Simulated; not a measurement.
Reactions of BClH$_{4}$OSSi, SMILES `BO[SiH](S)Cl`.

Computed with an electronic-structure code on PBE0-D4/def2-TZVP structures; ΔE is electronic, products minus reactants. CCSD(T)/CBS is the MP2 limit (def2-TZVPP, def2-QZVPP) plus CCSD(T) − MP2 in def2-TZVPP, frozen cores. This one scheme is used for every species. Functionals use def2-TZVPP. B3LYP here is the variant with VWN-RPA as its local correlation; programs differ in this. One conformer a species, not always the lowest.

```json
{"reaction": "`BO[SiH](S)Cl` + `[NH2][Al]([Cl])[Cl]` → `N[SiH](S)Cl` + `B[O][Al]([Cl])[Cl]`", "CCSD(T)/CBS(def2) (kJ/mol)": "-5"}
{"reaction": "`BO[SiH](S)Cl` + `C=C=C[SiH3]` → `BO[SiH]([SiH3])Cl` + `C=C=CS`", "CCSD(T)/CBS(def2) (kJ/mol)": "128"}
{"reaction": "`BO[SiH](S)Cl` + `C[SiH2]O` → `BO[SiH2]C` + `O[SiH](S)Cl`", "CCSD(T)/CBS(def2) (kJ/mol)": "-11"}
{"reaction": "`BO[SiH](S)Cl` + `BO[SiH](C)F` → `BBO[SiH](C)F` + `O[SiH](S)Cl`", "CCSD(T)/CBS(def2) (kJ/mol)": "154"}
{"reaction": "`BO[SiH](S)Cl` + `COC=O` → `BC(=O)OC` + `O[SiH](S)Cl`", "CCSD(T)/CBS(def2) (kJ/mol)": "?"}
```

Q: Fill in the missing values. (Estimate.)

A: The calculation gave: `BO[SiH](S)Cl` + `COC=O` → `BC(=O)OC` + `O[SiH](S)Cl`: +128.9 kJ/mol.

Largest T1 diagnostic: 0.018, for `BC(=O)OC`.

Wall-clock times of runs on species here (6 to 13 atoms): PBE0-D4/def2-TZVPP single point (14 runs), 1.1 to 4.6 s each; PBE0-D4/def2-TZVP vibrational analysis (11 runs), 55 s to 3.7 min each. They ran on 2 to 4 threads of various AMD EPYC, Arm Neoverse and Intel Xeon processors (where recorded). Some hosts were shared, and the program was a development build.
